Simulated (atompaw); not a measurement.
## How hard is this V PAW (atompaw) potential?

atompaw 4.2.0.5 input, output lines left out:

```
V 23
GGA-PBE scalarrelativistic loggrid 1500 logderivrange -2 5 176
4 4 3 0 0 0
4 1 0
3 2 3
0 0 0
c
c
c
v
c
c
v
v
2
3.00 2.20 2.50 2.60
y
2.5
n
y
0.7
n
y
2.1
n
custom rrkj vanderbiltortho sinc
3 0 ultrasoft
3.00
2.80
3.00
3.00
1.60
1.60
```

The pseudo-atom Hamiltonian at the reference potential is diagonalised in spherical Bessel functions j_l(qr) that vanish at 20 bohr, with q² up to the cutoff. All-electron valence levels (Ry): 4s -0.3456, 4p -0.1061, 3d -0.3796.

How do the lowest levels (Ry) of each channel move with the cutoff, and are there ghosts?

```
cutoff (Ry)     s #1     p #1     d #1    f #1    f #2  Σ f·Δε (mRy)
          8  -0.3456  -0.1061   0.0281  0.1064  0.2251        1223.1
         12  -0.3456  -0.1061  -0.0716  0.1064  0.2251         924.1
         18  -0.3456  -0.1061  -0.2657  0.1064  0.2251         341.6
         25  -0.3456  -0.1061  -0.3427  0.1064  0.2251         110.7
         40  -0.3456  -0.1061  -0.3787  0.1064  0.2251           2.7
         50  -0.3456  -0.1061  -0.3791  0.1064  0.2251           1.5
         60  -0.3456  -0.1061  -0.3793  0.1064  0.2251           0.8
         80  -0.3456  -0.1061  -0.3795  0.1064  0.2251           0.2
        400  -0.3456  -0.1061  -0.3796  0.1064  0.2251           0.0
```

Result: no extra level below or beside the all-electron valence levels (s, p, d, f tested); 10 mRy is reached at 40 Ry and 1 mRy at 60 Ry.

Cost: the atompaw run behind this took 5.1 s (wall time) on one thread (processor not recorded).
